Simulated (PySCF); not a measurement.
**How good is the calculation?**

Atom-mapped SMILES (the numbers label the heavy atoms): `[O:1]=[N+:2]([O-:3])[c:4]1[cH:5][cH:6][cH:7][s:8]1`. Each H is labelled by its parent atom.

Published estimates (parent shift plus substituent increments) and measurements: δ 1H H(C5) 7.78; H(C7) 7.50; H(C6) 6.93 ppm (estimated from measurements, as parent shift plus tabulated substituent increment; solution, not stated per compound (mostly CDCl3 or CCl4); Pretsch, Buehlmann, Badertscher, Structure Determination of Organic Compounds, 4th ed. (2009)).

Computed data (PySCF): geometry from PBE0-D3(BJ)/def2-SVP, B3LYP/pcSseg-2 with gauge-including orbitals. No solvent, relativity neglected, one computed conformer, rapidly exchanging positions averaged.

**Question.** What does the calculation give, and how does it compare?

**Answer.** 
Reference values: estimated from measurements, as parent shift plus tabulated substituent increment (solution, not stated per compound (mostly CDCl3 or CCl4); Pretsch, Buehlmann, Badertscher, Structure Determination of Organic Compounds, 4th ed. (2009)).
```tsv
atoms	quantity	reference	computed	computed, scaled
H(C5)	δ 1H	7.78	8.07	7.88
H(C7)	δ 1H	7.50	7.48	7.30
H(C6)	δ 1H	6.93	7.08	6.92
```

Computed shifts are σ(ref) − σ with the named reference compound (TMS for H and C) calculated as an isolated molecule at the same level. The measured values may be among those fitted. Expected solution values come from regression of measured δ (H and C: mostly CDCl3, vs TMS) on computed σ: 1H (scatter 0.18 ppm rms). A few per cent of atoms miss by over 2 rms, more outside the fitted compound classes.

**Question.** How far are the unscaled 1H shifts from the references?

**Answer.** Mean signed difference +0.14 ppm, mean absolute 0.15 ppm over 3 comparisons; the largest is +0.29 ppm at H(C5) (hydrogen on an aromatic CH).

The B3LYP/pcSseg-2 NMR shielding run behind this (11 atoms in its input) needed 60 s of wall time on one thread of Arm Neoverse V2, with a peak memory of 1.4 GiB. The host was shared with other jobs, which can slow a run.
